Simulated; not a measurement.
The numbers below are computed, except where a source is named.
Neutral vanadium, configuration [Ar] 3d2 4s2 4p1 (not the ground configuration).

Level of theory: Dirac Kohn-Sham, XLYP, spin-unpolarised, spherical densities, finite nucleus; open shells fill j = l - 1/2 first; Fermi nuclear charge, rms radius 3.6002 fm (a radial shooting solver on a logarithmic mesh with Libxc functionals).

Energy parts (Ry):
part                       energy
total                 -1898.58594
kinetic                1919.16942
electron-nucleus      -4510.88548
Hartree                 783.87394
exchange-correlation    -90.74383

Orbitals (lengths in bohr, moments of r in powers of bohr; r(max) is where P^2 peaks):
orbital  occ.  eigenvalue (Ry)   r(max)  small-component weight
1s1/2       2        -394.9517  0.04348                6.80e-03
2s1/2       2        -44.85087   0.2557                1.20e-03
2p1/2       2        -37.89366   0.2065                1.18e-03
2p3/2       4        -37.37146   0.2087                1.17e-03
3s1/2       2         -5.62721   0.8157                2.57e-04
3p1/2       2         -3.73258   0.8342                2.25e-04
3p3/2       4         -3.66914   0.8406                2.22e-04
3d3/2       2         -0.77598   0.8582                1.38e-04
3d5/2       0         -0.77024   0.8603                1.37e-04
4s1/2       2         -0.47250    2.544                3.21e-05
4p1/2       1         -0.18177    3.191                1.84e-05
4p3/2       0         -0.17821    3.218                1.81e-05

The highest occupied level is 4p1/2 at -2.473 eV. The configuration is held as typed, so some empty levels lie below it. Summed over all electrons, <r^2> = 54.82 bohr^2, which gives a Langevin (diamagnetic) susceptibility term of -43.4 x 10^-6 cm^3/mol. The electron density at the nucleus is 9902 e/bohr^3.

The calculation behind this took 0.12 s of wall time on one thread (processor not recorded).
